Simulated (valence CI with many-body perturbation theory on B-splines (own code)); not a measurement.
Energy levels of Ra⁵⁷⁺

Calculated by valence CI with perturbative core correlation (CI+MBPT): three valence electrons over a frozen Dirac-Fock core [Ar] 3d10, radial functions for each j: 11 s, 11 p, 9 d, 7 f, 5 g, 2 h, 1 i, with the one-electron correlation potential Σ1, the two-electron term Σ2, the three-electron term Σ3, Breit, model QED; selected CI, second order for the rest (own B-spline code, finite nucleus).

No measured spectrum was set against this ion. As an estimate, large intervals hold to a few tenths of a per cent, small ones and those within an open d or f shell to about a per cent.

Levels 1 to 45 of 72, with energies above the lowest level, (4s^2 4p1/2) J=1/2. "Leading %" is the weight of the configuration and term that name the level; weights of strongly mixed levels are sums over their largest components and can fall short. In the jj column 3d3/2^4 stands for four electrons in 3d with j = 3/2. Lifetimes count E1, E2, E3, M1 and M2 decay at the calculated energies, and are blank where another channel may lead or the interval is too uncertain; long ones can be off by a factor of two.

| No. | Configuration | Term | J | E (× 10³ cm⁻¹) | Leading % | Second component | Lifetime | Leading jj |
| --- | --- | --- | --- | --- | --- | --- | --- | --- |
| 1 | 4s²4p | ²P° | 1/2 | 0.00 | 100 |  |  | 4s^2 4p1/2 (100 %) |
| 2 | 4s4p² | ⁴P | 1/2 | 1091.5 | 51 | 31 % 4s4p² ²S | 16.8 ps | 4s 4p1/2^2 (99 %) |
| 3 | 4s²4p | ²P° | 3/2 | 2003.3 | 99 |  | 5.95 ns | 4s^2 4p3/2 (99 %) |
| 4 | 4s4p² | ⁴P | 3/2 | 2949.0 | 89 | 8 % 4s4p² ²D | 42.8 ps | 4s 4p1/2 4p3/2 (100 %) |
| 5 | 4s4p² | ²D | 5/2 | 3039.2 | 62 | 37 % 4s4p² ⁴P | 38.9 ps | 4s 4p1/2 4p3/2 (99 %) |
| 6 | 4s4p² | ²D | 3/2 | 3160.7 | 59 | 35 % 4s4p² ²P | 609 fs | 4s 4p1/2 4p3/2 (95 %) |
| 7 | 4s4p² | ²P | 1/2 | 3180.1 | 69 | 30 % 4s4p² ⁴P | 345 fs | 4s 4p1/2 4p3/2 (99 %) |
| 8 | 4s²4d | ²D | 3/2 | 3720.6 | 95 |  | 234 fs | 4s^2 4d3/2 (95 %) |
| 9 | 4s²4d | ²D | 5/2 | 4118.9 | 98 |  | 1.47 ps | 4s^2 4d5/2 (98 %) |
| 10 | 4p³ | ²P° | 3/2 | 4246.2 | 46 | 27 % 4p³ ²D° | 800 fs | 4p1/2^2 4p3/2 (94 %) |
| 11 | 4s4p4d | ⁴F° | 3/2 | 4581.8 | 77 | 17 % 4s4p4d ²D° | 6.59 ps | 4s 4p1/2 4d3/2 (99 %) |
| 12 | 4s4p4d | ⁴F° | 5/2 | 4665.3 | 43 | 31 % 4s4p4d ²F° | 14.5 ps | 4s 4p1/2 4d3/2 (98 %) |
| 13 | 4s4p4d | ⁴D° | 1/2 | 4799.4 | 56 | 37 % 4s4p4d ²P° | 239 fs | 4s 4p1/2 4d3/2 (99 %) |
| 14 | 4s4p4d | ⁴D° | 3/2 | 4821.0 | 32 | 24 % 4s4p4d ²P° | 212 fs | 4s 4p1/2 4d3/2 (94 %) |
| 15 | 4s4p² | ⁴P | 5/2 | 5008.4 | 61 | 38 % 4s4p² ²D | 1.22 ps | 4s 4p3/2^2 (99 %) |
| 16 | 4s4p4d | ⁴P° | 5/2 | 5081.6 | 39 | 31 % 4s4p4d ⁴D° | 1.46 ps | 4s 4p1/2 4d5/2 (99 %) |
| 17 | 4s4p4d | ⁴F° | 7/2 | 5146.7 | 41 | 35 % 4s4p4d ²F° | 1.82 ps | 4s 4p1/2 4d5/2 (98 %) |
| 18 | 4s4p² | ²S | 1/2 | 5180.3 | 68 | 18 % 4s4p² ⁴P | 490 fs | 4s 4p3/2^2 (99 %) |
| 19 | 4s4p4d | ²F° | 5/2 | 5208.4 | 52 | 21 % 4s4p4d ²D° | 1.63 ps | 4s 4p1/2 4d5/2 (98 %) |
| 20 | 4s4p² | ²P | 3/2 | 5213.7 | 60 | 31 % 4s4p² ²D | 236 fs | 4s 4p3/2^2 (99 %) |
| 21 | 4s4p4d | ²P° | 3/2 | 5226.0 | 38 | 35 % 4s4p4d ²D° | 984 fs | 4s 4p1/2 4d5/2 (94 %) |
| 22 | 4p²4d | ²D | 3/2 | 5843.6 | 41 | 34 % 4p²4d ⁴F | 4.38 ps | 4p1/2^2 4d3/2 (99 %) |
| 23 | 4s²4f | ²F° | 5/2 | 5880.8 | 98 |  | 2.34 ps | 4s^2 4f5/2 (98 %) |
| 24 | 4s²4f | ²F° | 7/2 | 6011.3 | 97 |  | 2.90 ps | 4s^2 4f7/2 (97 %) |
| 25 | 4p³ | ⁴S° | 3/2 | 6212.2 | 52 | 45 % 4p³ ²D° | 257 fs | 4p1/2 4p3/2^2 (97 %) |
| 26 | 4p³ | ²D° | 5/2 | 6224.8 | 91 |  | 378 fs | 4p1/2 4p3/2^2 (91 %) |
| 27 | 4p³ | ²P° | 1/2 | 6304.5 | 94 | 5 % 4s4p4d ²P° | 334 fs | 4p1/2 4p3/2^2 (94 %) |
| 28 | 4p²4d | ²D | 5/2 | 6325.5 | 34 | 20 % 4p²4d ⁴D | 1.51 ps | 4p1/2^2 4d5/2 (97 %) |
| 29 | 4s4p4d | ⁴D° | 3/2 | 6672.5 | 44 | 36 % 4s4p4d ⁴P° | 302 fs | 4s 4p3/2 4d3/2 (99 %) |
| 30 | 4s4p4d | ⁴P° | 1/2 | 6673.9 | 84 | 14 % 4s4p4d ⁴D° | 334 fs | 4s 4p3/2 4d3/2 (99 %) |
| 31 | 4s4p4d | ⁴D° | 5/2 | 6675.6 | 47 | 22 % 4s4p4d ⁴F° | 266 fs | 4s 4p3/2 4d3/2 (95 %) |
| 32 | 4s4p4d | ⁴F° | 7/2 | 6716.7 | 42 | 36 % 4s4p4d ²F° | 331 fs | 4s 4p3/2 4d3/2 (93 %) |
| 33 | 4s4p4d | ²D° | 3/2 | 6836.2 | 62 | 20 % 4s4p4d ⁴P° | 180 fs | 4s 4p3/2 4d3/2 (91 %) |
| 34 | 4s4p4f | ⁴G | 5/2 | 6839.4 | 65 | 13 % 4s4p4f ⁴F | 1.75 ps | 4s 4p1/2 4f5/2 (99 %) |
| 35 | 4s4p4d | ²F° | 5/2 | 6904.6 | 66 | 17 % 4s4p4d ²D° | 148 fs | 4s 4p3/2 4d3/2 (95 %) |
| 36 | 4s4p4f | ⁴G | 7/2 | 6904.9 | 42 | 25 % 4s4p4f ²G | 2.11 ps | 4s 4p1/2 4f5/2 (95 %) |
| 37 | 4s4p4d | ²P° | 1/2 | 6905.0 | 70 | 22 % 4s4p4d ⁴D° | 153 fs | 4s 4p3/2 4d3/2 (95 %) |
| 38 | 4s4p4f | ²D | 5/2 | 6951.8 | 27 | 23 % 4s4p4f ²F | 1.85 ps | 4s 4p1/2 4f5/2 (96 %) |
| 39 | 4s4p4f | ⁴F | 3/2 | 6958.3 | 50 | 37 % 4s4p4f ²D | 1.56 ps | 4s 4p1/2 4f5/2 (98 %) |
| 40 | 4s4p4d | ⁴F° | 9/2 | 6977.2 | 100 |  | 13.8 ns | 4s 4p3/2 4d5/2 (100 %) |
| 41 | 4s4p4f | ⁴D | 7/2 | 6982.6 | 37 | 26 % 4s4p4f ⁴F | 3.06 ps | 4s 4p1/2 4f7/2 (97 %) |
| 42 | 4s4p4f | ²G | 9/2 | 7053.2 | 38 | 34 % 4s4p4f ⁴G | 3.33 ps | 4s 4p1/2 4f7/2 (99 %) |
| 43 | 4s4p4f | ²G | 7/2 | 7077.6 | 43 | 25 % 4s4p4f ²F | 2.77 ps | 4s 4p1/2 4f7/2 (98 %) |
| 44 | 4s4p4f | ²D | 5/2 | 7091.4 | 40 | 32 % 4s4p4f ²F | 2.10 ps | 4s 4p1/2 4f7/2 (94 %) |
| 45 | 4s4p4d | ²D° | 5/2 | 7094.9 | 45 | 39 % 4s4p4d ⁴P° | 948 fs | 4s 4p3/2 4d5/2 (99 %) |

The ionisation energy to 4s² ¹S0 of the next ion comes out as 3763.7 eV (NIST: 3762 ± 6 eV (theoretical)). All 72 levels together are meant to be complete up to 8538.3 × 10³ cm⁻¹.

Time and hardware: the run behind this needed 1.7 min on one thread of Arm Neoverse V2. The host was shared, so the time is rough.
